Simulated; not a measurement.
`N[Si@H](F)C[Si@@H](N)F`, charge 0, multiplicity 1.

(1) Give a relaxed structure at PBE0-D4/def2-TZVP. (An estimate is asked.)

## Answers

(1) The program gave:
Z-matrix (Å, degrees):
```
Si
F 1 1.603
C 1 1.858 2 109.9
N 1 1.706 2 105.5 3 -119.1
H 1 1.487 2 104.7 3 117.9
Si 3 1.854 1 116.3 2 -151.4
H 3 1.096 1 108.6 2 84.3
H 3 1.097 1 107.8 2 -31.1
H 4 1.008 1 119.4 2 -41.9
H 4 1.009 1 118.9 2 176.4
N 6 1.697 3 110.6 1 -150.3
F 6 1.619 3 106.7 1 -27.1
H 6 1.479 3 114.2 1 87.6
H 11 1.007 6 121.6 3 -166.8
H 11 1.006 6 122.1 3 39.3
```
This is one stationary point; other conformers may exist.

Wall time of a run on this molecule (15 atoms): PBE0-D4/def2-TZVP relaxation, 43 s. It ran on one NVIDIA H100 GPU, with 2 threads of AMD EPYC 7R13. The host and GPU were shared with other jobs. The program was a development build.
